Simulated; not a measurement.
Born–Oppenheimer molecular dynamics of CH5B2N (9 atoms, charge 0, multiplicity 1). It goes on from the last frame of an earlier run, with new velocities.

All numbers below come from RKS PBE0/STO-3G.

```json
{"ensemble": "NVE (velocity Verlet)", "time step": "1 fs", "steps asked": "266", "starting velocities drawn for": "400 K", "masses": "H 2.014 u", "seed": "961818"}
```

Frames 2 fs apart, positions in Å, forces in eV/Å.

Velocities at 130.0 fs (Å/ps):

```
N -8.76 -2.49 -0.70
B 6.02 -2.31 -3.91
B -1.10 2.54 3.25
C 2.00 1.13 2.46
H 2.17 17.91 16.23
H 22.16 5.17 -17.28
H 2.30 -11.76 -4.43
H -12.39 5.54 -19.32
H 8.33 -7.53 18.52
```

```xyz
9
Properties=species:S:1:pos:R:3:forces:R:3 time_fs=130.0 energy_less_start_eV=-0.020 T=420
N -0.612 1.230 -0.957 0.13 0.77 -0.83
B 0.124 0.324 -0.237 0.75 -0.25 -0.16
B 1.222 -0.773 0.060 0.04 0.43 -1.06
C -0.090 -0.807 0.824 0.03 -0.32 0.47
H -0.332 1.672 -1.883 -0.03 -0.66 1.06
H -1.487 1.676 -0.623 -0.24 -0.14 0.09
H 2.305 -1.165 0.235 0.03 0.02 0.10
H -0.974 -1.385 0.567 -0.36 -0.13 -0.11
H 0.117 -0.914 1.888 -0.36 0.30 0.45
9
Properties=species:S:1:pos:R:3:forces:R:3 time_fs=132.0 energy_less_start_eV=0.077 T=319
N -0.628 1.226 -0.960 2.53 -0.75 -0.99
B 0.137 0.319 -0.245 -0.07 0.45 -0.23
B 1.221 -0.767 0.065 0.74 -0.13 -1.05
C -0.086 -0.806 0.830 -0.58 -0.87 1.15
H -0.327 1.702 -1.842 0.28 -0.55 0.27
H -1.451 1.688 -0.653 -2.42 0.83 1.23
H 2.309 -1.187 0.227 -0.34 0.25 0.09
H -1.000 -1.374 0.529 0.59 0.42 0.37
H 0.129 -0.926 1.926 -0.72 0.34 -0.84
9
Properties=species:S:1:pos:R:3:forces:R:3 time_fs=134.0 energy_less_start_eV=0.136 T=254
N -0.638 1.219 -0.965 1.88 -1.02 0.24
B 0.150 0.316 -0.254 -0.76 0.83 -0.09
B 1.221 -0.762 0.066 0.95 -0.59 -0.90
C -0.084 -0.807 0.839 -0.67 -0.88 0.95
H -0.317 1.721 -1.796 0.70 -0.08 -0.89
H -1.458 1.713 -0.662 -1.82 0.40 1.20
H 2.307 -1.205 0.221 -0.44 0.40 0.10
H -1.015 -1.355 0.497 1.02 0.62 0.68
H 0.128 -0.932 1.949 -0.86 0.31 -1.31
9
Properties=species:S:1:pos:R:3:forces:R:3 time_fs=136.0 energy_less_start_eV=0.113 T=277
N -0.643 1.210 -0.969 -0.32 0.20 1.27
B 0.160 0.316 -0.264 -1.07 0.75 0.30
B 1.225 -0.759 0.064 0.45 -0.77 -0.65
C -0.084 -0.811 0.852 -0.12 -0.31 -0.09
H -0.294 1.738 -1.766 0.71 0.11 -1.21
H -1.497 1.745 -0.649 0.50 -0.99 0.37
H 2.297 -1.216 0.217 -0.17 0.40 0.14
H -1.011 -1.324 0.478 0.75 0.41 0.69
H 0.110 -0.932 1.948 -0.75 0.20 -0.82
9
Properties=species:S:1:pos:R:3:forces:R:3 time_fs=138.0 energy_less_start_eV=0.154 T=233
N -0.649 1.202 -0.971 -1.00 1.53 0.82
B 0.166 0.318 -0.272 -1.06 0.39 0.76
B 1.231 -0.758 0.059 -0.44 -0.67 -0.38
C -0.084 -0.816 0.864 0.87 0.58 -1.55
H -0.258 1.757 -1.758 0.09 -0.36 -0.38
H -1.528 1.760 -0.628 1.79 -1.67 -0.23
H 2.284 -1.219 0.215 0.32 0.27 0.20
H -0.994 -1.287 0.472 -0.09 -0.09 0.38
H 0.079 -0.928 1.932 -0.47 0.03 0.37
9
Properties=species:S:1:pos:R:3:forces:R:3 time_fs=140.0 energy_less_start_eV=0.189 T=197
N -0.657 1.198 -0.970 -0.08 1.88 -0.13
B 0.169 0.321 -0.277 -0.94 0.01 1.04
B 1.235 -0.760 0.053 -1.12 -0.48 -0.15
C -0.082 -0.819 0.871 1.74 1.27 -2.43
H -0.220 1.769 -1.757 -0.67 -0.87 0.52
H -1.527 1.743 -0.611 1.59 -1.35 -0.31
H 2.276 -1.217 0.218 0.67 0.16 0.23
H -0.979 -1.251 0.473 -0.98 -0.54 -0.07
H 0.038 -0.923 1.923 -0.21 -0.07 1.31
9
Properties=species:S:1:pos:R:3:forces:R:3 time_fs=142.0 energy_less_start_eV=0.121 T=268
N -0.666 1.199 -0.969 1.90 0.75 -0.79
B 0.168 0.325 -0.279 -0.82 -0.21 1.01
B 1.235 -0.764 0.046 -1.09 -0.41 0.01
C -0.074 -0.818 0.871 1.63 1.26 -1.87
H -0.195 1.765 -1.747 -1.06 -0.84 0.68
H -1.497 1.701 -0.600 -0.02 -0.15 0.17
H 2.282 -1.212 0.224 0.58 0.20 0.18
H -0.981 -1.224 0.473 -1.05 -0.57 -0.24
H -0.007 -0.919 1.937 -0.08 -0.03 0.85
9
Properties=species:S:1:pos:R:3:forces:R:3 time_fs=144.0 energy_less_start_eV=0.103 T=288
N -0.669 1.201 -0.971 3.39 -1.07 -0.63
B 0.165 0.328 -0.277 -0.64 -0.36 0.76
B 1.231 -0.769 0.040 -0.40 -0.44 0.10
C -0.061 -0.813 0.864 0.27 0.64 -0.45
H -0.190 1.745 -1.725 -0.82 -0.16 -0.08
H -1.468 1.657 -0.584 -1.84 1.12 0.82
H 2.298 -1.202 0.234 0.12 0.36 0.05
H -1.003 -1.208 0.469 -0.17 -0.18 -0.06
H -0.054 -0.916 1.966 0.10 0.09 -0.50
9
Properties=species:S:1:pos:R:3:forces:R:3 time_fs=146.0 energy_less_start_eV=0.141 T=247
N -0.663 1.201 -0.974 1.93 -1.75 1.09
B 0.159 0.330 -0.272 -0.26 -0.56 0.46
B 1.226 -0.776 0.034 0.39 -0.40 0.12
C -0.047 -0.806 0.857 -1.39 0.00 0.72
H -0.199 1.723 -1.705 -0.11 0.87 -1.37
H -1.470 1.632 -0.555 -1.35 1.00 0.41
H 2.316 -1.186 0.245 -0.37 0.46 -0.09
H -1.027 -1.196 0.463 0.80 0.19 0.13
H -0.098 -0.911 1.986 0.36 0.18 -1.46
9
Properties=species:S:1:pos:R:3:forces:R:3 time_fs=148.0 energy_less_start_eV=0.157 T=231
N -0.652 1.197 -0.974 -0.58 -0.82 2.45
B 0.152 0.330 -0.266 0.31 -0.81 0.23
B 1.223 -0.784 0.028 0.77 -0.19 0.13
C -0.038 -0.799 0.851 -2.32 -0.34 1.12
H -0.211 1.717 -1.711 0.08 1.13 -1.68
H -1.498 1.626 -0.519 0.54 0.13 -0.73
H 2.327 -1.161 0.254 -0.56 0.41 -0.17
H -1.037 -1.180 0.460 1.18 0.28 0.11
H -0.136 -0.903 1.980 0.58 0.20 -1.45
9
Properties=species:S:1:pos:R:3:forces:R:3 time_fs=150.0 energy_less_start_eV=0.119 T=271
N -0.642 1.190 -0.967 -1.33 0.93 1.54
B 0.147 0.327 -0.259 0.87 -0.98 0.03
B 1.222 -0.793 0.023 0.50 0.17 0.19
C -0.036 -0.793 0.849 -2.07 -0.32 0.56
H -0.223 1.730 -1.746 -0.57 0.12 -0.29
H -1.515 1.623 -0.495 1.53 -0.33 -1.30
H 2.328 -1.129 0.260 -0.38 0.21 -0.17
H -1.025 -1.159 0.459 0.79 0.06 -0.15
H -0.163 -0.891 1.947 0.65 0.13 -0.42
9
Properties=species:S:1:pos:R:3:forces:R:3 time_fs=152.0 energy_less_start_eV=0.123 T=266
N -0.636 1.185 -0.957 -0.73 1.96 -0.13
B 0.144 0.320 -0.252 1.17 -0.85 -0.29
B 1.222 -0.801 0.018 -0.15 0.53 0.31
C -0.040 -0.788 0.849 -0.83 -0.07 -0.54
H -0.246 1.746 -1.787 -1.02 -0.94 1.14
H -1.506 1.614 -0.496 1.17 -0.20 -1.05
H 2.322 -1.092 0.263 0.07 -0.05 -0.09
H -0.999 -1.138 0.454 -0.22 -0.39 -0.56
H -0.177 -0.877 1.906 0.54 0.01 1.21
```

Of the whole run (266 fs, mean temperature of the second half 276 K): The conserved energy stayed within 0.8 meV per atom of its start (net change 0.03 meV per atom), so the integration is sound. A run of 0.27 ps of so small a system gives no equilibrium averages. Limits of this set-up: minimal basis.

Run time: 9.9 min on 1 thread of Intel(R) Xeon(R) Platinum 8259CL CPU @ 2.50GHz (Skylake/Cascade Lake) (shared host), peak memory 0.1 GiB.
